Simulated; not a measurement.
Reactions of C2H4BFO (`BC=C(O)F`).

Gas-phase electronic energies from the program, PBE0-D4/def2-TZVP geometries. CCSD(T)/CBS is the MP2 limit (def2-TZVPP, def2-QZVPP) plus CCSD(T) − MP2 in def2-TZVPP, frozen cores. This one scheme is used for every species. Double bonds are as drawn, so ΔE can hold a change between cis and trans. Functionals use def2-TZVPP. B3LYP here is the variant with VWN-RPA as its local correlation; programs differ in this. Each species was taken in one conformer, which may not be the lowest.

```json
{"reaction": "`B/C=C(/O)F` + `CCNC(C)(C)C` → `BN(CC)C(C)(C)C` + `C=C(O)F`", "PBE0-D4 (kJ/mol)": "-91", "ωB97X-V (kJ/mol)": "-93", "B3LYP-D4 (kJ/mol)": "-94", "CCSD(T)/CBS(def2) (kJ/mol)": "-102"}
{"reaction": "`B/C=C(/O)F` + `N[SiH2]F` → `BN[SiH2]F` + `C=C(O)F`", "PBE0-D4 (kJ/mol)": "-71", "ωB97X-V (kJ/mol)": "-76", "B3LYP-D4 (kJ/mol)": "-75", "CCSD(T)/CBS(def2) (kJ/mol)": "-79"}
{"reaction": "`B/C=C(/O)F` + `[OH][AlH][CH2]S` → `B[O][AlH][CH2]S` + `C=C(O)F`", "PBE0-D4 (kJ/mol)": "-78", "ωB97X-V (kJ/mol)": "-85", "B3LYP-D4 (kJ/mol)": "-88", "CCSD(T)/CBS(def2) (kJ/mol)": "-86"}
{"reaction": "`B/C=C(/O)F` + `CBCC` → `BB(C)CC` + `C=C(O)F`", "PBE0-D4 (kJ/mol)": "68", "ωB97X-V (kJ/mol)": "67", "B3LYP-D4 (kJ/mol)": "69", "CCSD(T)/CBS(def2) (kJ/mol)": "66"}
{"reaction": "`B/C=C(/O)F` + CH₃NH₂ → `B/C=C(\\O)CN` + H–F", "PBE0-D4 (kJ/mol)": "-12", "ωB97X-V (kJ/mol)": "-7", "B3LYP-D4 (kJ/mol)": "-9", "CCSD(T)/CBS(def2) (kJ/mol)": "-26"}
{"reaction": "`B/C=C(/O)F` + H₂ → BH₃ + `C=C(O)F`", "PBE0-D4 (kJ/mol)": "49", "ωB97X-V (kJ/mol)": "39", "B3LYP-D4 (kJ/mol)": "45", "CCSD(T)/CBS(def2) (kJ/mol)": "39"}
{"reaction": "`B/C=C(/O)F` + `N=CO` → `BOC=N` + `C=C(O)F`", "PBE0-D4 (kJ/mol)": "-46", "ωB97X-V (kJ/mol)": "-56", "B3LYP-D4 (kJ/mol)": "-55", "CCSD(T)/CBS(def2) (kJ/mol)": "-60"}
{"reaction": "`B/C=C(/O)F` + CH₄ → `B/C=C(/C)F` + H₂O", "PBE0-D4 (kJ/mol)": "8", "ωB97X-V (kJ/mol)": "7", "B3LYP-D4 (kJ/mol)": "8", "CCSD(T)/CBS(def2) (kJ/mol)": "-7"}
```

Largest T1 diagnostic: 0.015, for `BOC=N`.

Wall times of runs on species here (2 to 24 atoms): PBE0-D4/def2-TZVPP single point (20 runs), 0.05 to 11 s each on 2 to 4 threads, plus one NVIDIA H100 GPU for 2 of the runs; PBE0-D4/def2-TZVP vibrational analysis (16 runs), 0.15 s to 5.3 min each on 2 to 4 threads. They ran on various AMD EPYC, Arm Neoverse and Intel Xeon processors (where recorded). Some hosts and some GPUs were shared with other jobs. The program was a development build.
